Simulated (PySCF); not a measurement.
# `[H][Sn]([H])([CH3])[CH2]C`, C3H10Sn: shieldings with and without spin–orbit coupling

Bonds: Sn1-C4 2.154 Å, Sn1-C8 2.165 Å, C8-C9 1.523 Å. Sn1 carries H2, H3; C4 carries H5, H6, H7; C8 carries H10, H11; C9 carries H12, H13, H14.

[PySCF integrals, density fitting: GIAO shieldings; PBE0/pcSseg-1 (x2c-TZVPall-2c with s functions decontracted on Sn), gas phase, finite nuclei, PBE0-D3(BJ)/def2-SVP geometry]

Equivalent atoms are averaged.

Isotropic shieldings, scalar-relativistic X2C:
```csv
atoms,σ (ppm)
Sn1,2761
C4,195.4
C8,178.3
C9,170.6
H2/H3,26.85
H5/H6/H7,31.14
H10/H11,30.45
H12/H13/H14,29.99
```

**Question.** What does spin–orbit coupling add to each value?

**Answer.** 
| atoms | place against the nearest atom past Zn | spin change | σ, full (ppm) |
| --- | --- | --- | --- |
| Sn1 | itself | +823 | 3583 |
| C4 | bonded | +2.2 | 197.5 |
| C8 | bonded | +2.1 | 180.5 |
| C9 | 2 bonds away | -0.2 | 170.5 |
| H2/H3 | bonded | -0.29 | 26.56 |
| H5/H6/H7 | 2 bonds away | -0.16 | 30.98 |
| H10/H11 | 2 bonds away | -0.15 | 30.30 |
| H12/H13/H14 | 3 bonds away | -0.04 | 29.95 |

Spin change: spin–orbit X2C less spin-free X2C; at a heavy nucleus it also holds the spin-dependent field terms, which shield all compounds of the element alike (a few ppm at F already). Among H and C the largest spin change is at C4 (bonded): shielded by 2.2 ppm, so its chemical shift falls against a spin-free estimate.

**Question.** How much does spin–orbit coupling lower the total energy, and what happens to the HOMO–LUMO gap?

**Answer.** With screened-nuclear spin–orbit coupling the energy falls by 22.5 eV, nearly all of it in the cores of the heavy atoms; the gap goes from 8.45 to 8.44 eV.

Of two timed runs behind this (inputs of 14 atoms), the shorter needed 30 s of wall time and the longer 88 s, on one thread of Arm Neoverse V2. The hosts were shared with other jobs, which can slow a run.
